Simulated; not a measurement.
Calculated with an electronic-structure code (gas phase, PBE0-D4/def2-TZVP geometries, no zero-point term in ΔE). CCSD(T)/CBS adds triple-zeta CCSD(T) − MP2 to the extrapolated MP2 energy (def2 sets, frozen cores). This one scheme is used for every species. Functionals use def2-TZVPP. For Ga outer-core shells are correlated without core-valence functions, which leaves a few kJ/mol of doubt a bond. Scalar relativity is left out up to krypton. Each species was taken in one conformer, which may not be the lowest.

Reaction (hydrogenolysis of a Ga–N bond): `CN(C)[NH][Ga]([CH3])[CH3]` + H₂ → `[CH3][GaH][CH3]` + `CN(C)N`

```
             level  ΔE (kcal/mol)
           PBE0-D4            7.8
    MP2/def2-QZVPP           12.6
SCS-MP2/def2-QZVPP           10.5
    CCSD/CBS(def2)            8.8
```

**Question.** What does CCSD(T)/CBS give? (Estimate.)

**Answer.** Computed: +10.5 kcal/mol. The listed levels differ from it by -2.7, 2.1, 0.0, -1.7 kcal/mol.

Largest T1 diagnostic among the species: 0.012.

From PBE to PBE0 (25 % exact exchange), in def2-TZVPP and without D4, ΔE moves by −1.3 kcal/mol. In def2-TZVPP, CCSD(T) changes the Hartree–Fock value by +8.8 kcal/mol (the triples alone add +1.7 kcal/mol) and MP2 changes it by +11.0 kcal/mol.

CCSD(T)/CBS has its own doubt, a few kJ/mol and more with outer-core shells, so smaller differences from it don't rank the levels.

Wall-clock times of runs on species here (2 to 20 atoms): PBE0-D4/def2-TZVPP single point (4 runs), 0.05 to 2.7 s each on 2 threads, plus one NVIDIA H100 GPU for one of the runs; PBE0-D4/def2-TZVP vibrational analysis (2 runs), 0.15 to 84 s each on 2 threads. The processor was AMD EPYC 7R13 (where recorded). Some hosts and some GPUs were shared with other jobs. The program was a development build.
